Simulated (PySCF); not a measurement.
Level of theory: PBE0-D3(BJ)/def2-TZVP // PBE0-D3(BJ)/def2-SVP in PySCF. Gas-phase values, no solvent. Excitations are Tamm–Dancoff values on a coarser integration grid. The basis has no diffuse functions, so Rydberg states are missing or too high.

Reference species (SMILES): `c1ccc2occc2c1` (neutral, multiplicity 1).

| Property | Result |
|---|---|
| adiabatic ionisation energy (no zero-point term) | 8.10 eV |
| brightest of the four lowest singlets (TDA) | 6.39 eV |

Changed species: `c12c(cccc1)n(C)cc2` (E = N(C); the reference has E = O).

Q: What does the change do to the adiabatic ionisation energy (no zero-point term) and brightest of the four lowest singlets (TDA)?

A: the adiabatic ionisation energy (no zero-point term) decreases by 0.75 eV, to 7.35 eV; the brightest of the four lowest singlets (TDA) drops by 0.13 eV, to 6.26 eV.
